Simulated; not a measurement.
Input (B3LYP-D3(BJ)/def2-TZVP):

Input:
```yaml
crystal:
  periodic: [false, false, false]
  atoms:
    - {symbol: Te, position_ang: [-0.59867249, 0.56124655, 0.03063548]}
    - {symbol: H, position_ang: [0.55897691, -0.58769858, 0.00306842]}
basis:
  gaussian:
    orbitals: def2-TZVP
hamiltonian:
  xc: b3lyp
  dispersion: d3bj
total_charge: -1
relax: {f_tol: 0.002, max_steps: 150}
```

Output:

```
Functional definition: B3LYP
integrals: 0.01 GiB planned
467 factors; their error is unknown
mean field: 0.12 GiB planned
mean field evaluation 1: about -7312.9941 eV, gradient 1.5e1 eV
mean field evaluation 2: about -7312.9628 eV, gradient 1.6e1 eV
mean field evaluation 4: about -7313.3986 eV, gradient 4.0e-1 eV
mean field evaluation 8: about -7313.5041 eV, gradient 7.0e-3 eV
mean field -7313.50406877 eV, -268.7663172562 hartree, gradient 3.2e-5 eV, S^2 0.000000; 0 other end points of the search recorded, 0 dependent functions left out
the calculation of the forces begins
reference -7313.50421940 eV, -268.7663227916 hartree; 13, 13 occupied and 43, 43 virtual orbitals, 467 factors
relax step   1: F+E_penalty+E_count = -7313.52933575 eV  Δ(F+E_penalty+E_count) = +0.000e0 eV  max|allowed force component| = 5.067e-1 eV/Å  Δτ_max = 0.0000 Å  (24 SCF iters, accepted)
these checks for a lower state are left out or cut short: starts, cluster_reference, orbital_swaps, neighbouring_geometries, increment
integrals: 0.01 GiB planned
467 factors; their error is unknown
mean field: 0.12 GiB planned
mean field evaluation 16: about -7313.4129 eV, gradient 1.5e-2 eV
mean field -7313.51752318 eV, -268.7668116966 hartree, gradient 1.6e-5 eV, S^2 0.000000; 0 other end points of the search recorded, 0 dependent functions left out
the calculation of the forces begins
reference -7313.51767372 eV, -268.7668172288 hartree; 13, 13 occupied and 43, 43 virtual orbitals, 467 factors
relax step   2: F+E_penalty+E_count = -7313.54279146 eV  Δ(F+E_penalty+E_count) = -1.346e-2 eV  max|allowed force component| = 1.350e-1 eV/Å  Δτ_max = 0.0277 Å  (29 SCF iters, accepted)
these checks for a lower state are left out or cut short: starts, cluster_reference, orbital_swaps, neighbouring_geometries, increment
integrals: 0.01 GiB planned
467 factors; their error is unknown
mean field: 0.12 GiB planned
mean field -7313.51876051 eV, -268.7668571676 hartree, gradient 1.3e-5 eV, S^2 0.000000; 0 other end points of the search recorded, 0 dependent functions left out
the calculation of the forces begins
reference -7313.51891104 eV, -268.7668626996 hartree; 13, 13 occupied and 43, 43 virtual orbitals, 467 factors
relax step   3: F+E_penalty+E_count = -7313.54402711 eV  Δ(F+E_penalty+E_count) = -1.236e-3 eV  max|allowed force component| = 5.123e-3 eV/Å  Δτ_max = 0.0067 Å  (28 SCF iters, accepted)
these checks for a lower state are left out or cut short: starts, cluster_reference, orbital_swaps, neighbouring_geometries, increment
integrals: 0.01 GiB planned
467 factors; their error is unknown
mean field: 0.12 GiB planned
mean field evaluation 32: about -7313.4140 eV, gradient 1.8e-4 eV
mean field -7313.51876217 eV, -268.7668572289 hartree, gradient 1.3e-5 eV, S^2 0.000000; 0 other end points of the search recorded, 0 dependent functions left out
the calculation of the forces begins
reference -7313.51891271 eV, -268.7668627609 hartree; 13, 13 occupied and 43, 43 virtual orbitals, 467 factors
relax step   4: F+E_penalty+E_count = -7313.54402882 eV  Δ(F+E_penalty+E_count) = -1.710e-6 eV  max|allowed force component| = 6.030e-6 eV/Å  Δτ_max = 0.0002 Å  (29 SCF iters, accepted)
integrals: 0.01 GiB planned
467 factors; their error is unknown
mean field: 0.12 GiB planned
mean field -7313.51876217 eV, -268.7668572289 hartree, gradient 1.3e-5 eV, S^2 0.000000; 1 other end points of the search recorded, 0 dependent functions left out
the calculation of the forces begins
reference -7313.51891271 eV, -268.7668627609 hartree; 13, 13 occupied and 43, 43 virtual orbitals, 467 factors
Total energy: -7313.54417935 eV, -268.7677912929 hartree
Atom 0 at    -0.613760     0.576221     0.030995 Å, force    -0.000006     0.000006     0.000000 eV/Å
Atom 1 at     0.574065    -0.602673     0.002709 Å, force     0.000006    -0.000006    -0.000000 eV/Å
Dipole moment:    -0.045701     0.045358     0.001088 e Å
```
